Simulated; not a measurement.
A geometry optimisation was started from the structure below. Cl2H4OSi2 (intended: SMILES Cl[SiH2]O[SiH2]Cl), flat 2D drawing with 0.05 A of noise.

```xyz
9

Cl     3.3099     0.8457    -0.0116
Si     1.7120    -0.0939     0.0963
O      0.0153    -1.0110    -0.0346
Si    -1.6049    -0.0978     0.0402
Cl    -3.3604     0.8215    -0.0573
H      0.7831     1.2225     0.0421
H      2.3618    -1.4118     0.0015
H     -0.9262     1.1205    -0.0089
H     -2.2907    -1.3956    -0.0678
```
Charge 0, spin multiplicity 1.

Level of theory: PBE0/def2-TZVP, restricted as run.

After 35 energy evaluations the energy has fallen by 636.2 kJ/mol and the intended bonds are there. The end point (Cs): very flat minimum (lowest mode 7i cm⁻¹; its symmetry is not resolved).

Final geometry:
```xyz
9

Cl     2.1413     0.5342    -1.7017
Si     1.5719    -0.0846     0.1624
O     -0.0066    -0.4742     0.1795
Si    -1.5768    -0.0586     0.1033
Cl    -2.0840     0.4914    -1.7998
H      1.8264     1.0300     1.1004
H      2.3455    -1.2947     0.5001
H     -1.8369     1.0976     0.9878
H     -2.3808    -1.2407     0.4681
```

Another start of this set ends 2.48 kJ/mol lower at this level (same bonds; that end against this one: another conformation, Cl–Si–O–Si torsions 50° against 69/72°; C2). Bonds are judged by distance (1.2 times the sum of covalent radii, 1.32 for bridging hydrogen, 1.5 where pieces are held stiffly; atoms across a flat four-ring of two O, N, S or halogen bridges, and doubly bridged s-block atoms, are not joined).
